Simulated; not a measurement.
Harmonic frequencies (cm⁻¹) at PBE0-D4/def2-TZVP from the program: 54, 167, 337, 402, 457, 528, 772, 807, 848, 868, 923, 991, 996, 1030, 1082, 1123, 1179, 1221, 1262, 1279, 1316, 1350, 1376, 1383, 1411, 1456, 1493, 3050, 3104, 3112, 3126, 3151, 3164.

Question: Which molecule is it?
A. `FC1=C(F)C(F)(F)C(F)(F)C1F`
B. `F[C@@H]1CC[C@H](F)O1`
C. `F[C@H]1COC[C@@H]1F`
D. `F[C@@H]1CO[C@@H](F)C1`

Answer: D.

Wall times of runs on species here: PBE0-D4/def2-TZVP vibrational analysis (4 runs), 98 s to 5.5 min each. They ran on 4 threads of various AMD EPYC, Arm Neoverse and Intel Xeon processors, plus one NVIDIA H100 GPU for one of the runs. Shared hosts and GPUs; development build.
